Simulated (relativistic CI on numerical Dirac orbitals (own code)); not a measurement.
Calculated at this level of theory: Dirac-Coulomb-Breit CI, orbitals from a KLI potential per configuration, QED by a radiative potential, valence Slater integrals scaled by 0.85, P86 correlation estimate, and configurations built on the next ion tied to the tabulated ionisation energy (semi-empirical) (own radial code, finite nucleus).

Configuration list (outside the closed core [Rn]): 5f12 7s2, 5f12 7s 7d, 5f12 7s 8s, 5f12 7s 8p, 5f12 7s 7p, 5f12 7s 8d, 5f12 7s 9s, 5f12 7s 7f, 5f12 7s 8f, 5f12 7p2, 5f12 6d2, 5f12 7s 6d, 5f13 7s, 5f11 7s2 6d, 5f13 7p, 5f12 6d 7p, 5f11 7s2 7p, 5f12 7s 6f, 5f14, 5f12 7s 9p, 5f13 6d, 5f12 7s 5g, 5f11 7s2 8p, 5f12 7d2. Levels of other configurations are missing.

Configurations that consist of the next ion and one excited electron were tied to the tabulated ionisation energy; Rydberg ones are usually within 1,000 to 3,000 cm⁻¹ and the lowest ones within about 6,000 (9,000 in d shells), while levels on excited terms of the next ion carry the error of that term, and the other configurations can be misplaced by 10,000 cm⁻¹ or more. Rates follow the energies as ν³ (E1, M1) or ν⁵ (E2), so rates, branching and lifetimes can be off by large factors. The fine structure of a lone outer electron comes out too small, for d and f at times inverted, and misplaced configurations move strength between like terms.

Outline of the computed level scheme of Fm I. Lowest level of each configuration: 5f12 7s2 3H_6 at 0.0000 eV; 5f11 7s2 6d 5G°_6 at 1.7777 eV; 5f12 7s 7p 5G°_6 at 2.1602 eV; 5f11 7s2 7p 5H_7 at 2.1824 eV; 5f12 7s 6d 5F_5 at 2.9515 eV.

Some strong electric-dipole decays among the lowest 45 levels: 5f12 7s 7p 3G°_5 → 5f12 7s2 3H_6 (1.4e+07 s⁻¹); 5f12 7s 7p 3I°_7 → 5f12 7s2 3H_6 (6.6e+06 s⁻¹); 5f12 7s 7p 3F°_3 → 5f12 7s2 3F_4 (5.0e+06 s⁻¹); 5f12 7s 7p 3G°_5 → 5f12 7s2 3H_6 (4.6e+06 s⁻¹); 5f12 7s 7p 1G°_4 → 5f12 7s2 3F_4 (4.4e+06 s⁻¹); 5f12 7s 7p 3G°_5 → 5f12 7s2 3F_4 (4.0e+06 s⁻¹); 5f12 7s 7p 3H°_6 → 5f12 7s2 3H_6 (3.8e+06 s⁻¹); 5f12 7s 7p 3I°_6 → 5f12 7s2 3H_6 (3.2e+06 s⁻¹).

Rates of lines that live on the mixing of spin multiplicities can be off by large factors.

LS names give the leading component of a level, which can be under half, so a name can repeat, a term be missing and a line seem to break the LS rules.

The calculation behind this took 16 s (wall time) on one thread (processor not recorded).
